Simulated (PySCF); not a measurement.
From one molecule to another.

First species: C6H5N3.
SMILES: `c1ccc2[nH]nnc2c1`

Second species: C6H5N3.
Bonds: C1–C2 (double), C2–N3, N3–C4 (aromatic), C4–C5 (aromatic), C5–C6 (aromatic), C6–C7, C7–N8 (triple), C6–N9 (aromatic), N3–N9 (aromatic). Hydrogens: H10, H11 on C1; H12 on C2; H13 on C4; H14 on C5.

Levels: wB97X-D/def2-SVPD for dipole moment, HOMO energy, LUMO energy, HOMO–LUMO gap, static isotropic polarisability and electronic spatial extent ⟨r²⟩ about the centre of nuclear charge; TDDFT wB97X-D/def2-SVPD for lowest singlet excitation; TDA wB97X-D/def2-SVPD for lowest triplet excitation (Tamm–Dancoff); GFN2-xTB for rotational constant A and rotational constant C. Geometries: GFN2-xTB. Each structure is a single optimised conformer of the isolated species, non-relativistic unless stated. Electronic properties by PySCF.

Dipoles, sizes and rotational constants follow the conformer. The torsions of the flexible species, by atom-mapped SMILES:
- `[CH2:1]=[CH:2][n:3]1[cH:4][cH:5][c:6]([C:7]#[N:8])[n:9]1`: C1–C2–N3–C4 180°

Which of the two has the higher HOMO energy, and by how much?

The first: -8.93 eV against -9.13 eV, a difference of 0.20 eV.

Which of the two has the higher HOMO–LUMO gap, and by how much?

The first: 9.29 eV against 9.16 eV, a difference of 0.13 eV.

Which has the higher S1 energy?

The second: 5.29 eV against 5.09 eV, a difference of 0.20 eV.

Which has the higher ⟨r²⟩?

The second: 1242 bohr² against 943 bohr², a difference of 299 bohr².

Which of the two has the higher rotational constant C, and by how much?

The first: 1.199 GHz against 0.874 GHz, a difference of 0.325 GHz.

Which of the two has the higher rotational constant A, and by how much?

The second: 4.238 GHz against 4.055 GHz, a difference of 0.183 GHz.

Which of the two has the higher LUMO energy, and by how much?

The first: 0.36 eV against 0.03 eV, a difference of 0.33 eV.

Which has the higher dipole moment?

The second: 6.21 D against 4.09 D, a difference of 2.12 D.

On the first: The 8 singlets span 5.09 to 7.23 eV, and their oscillator strengths add up to 1.09. The polarisability is 12.75 Å³ as a volume (1 au = 0.148185 Å³), or 1.39 au for each of the 62 electrons.

On the second: No computed singlet falls in the visible range (750 to 380 nm, 1.65 to 3.26 eV); S1 lies 2.03 eV above its blue end. The polarisability is 13.52 Å³ as a volume (1 au = 0.148185 Å³), or 1.47 au for each of the 62 electrons.

Of two timed runs behind this (TDDFT wB97X-D/def2-SVPD; inputs of 14 atoms), the shorter needed 46 s of wall time and the longer 50 s, on one thread of Arm Neoverse V1 or Arm Neoverse V2. The hosts were shared with other jobs, which can slow a run.
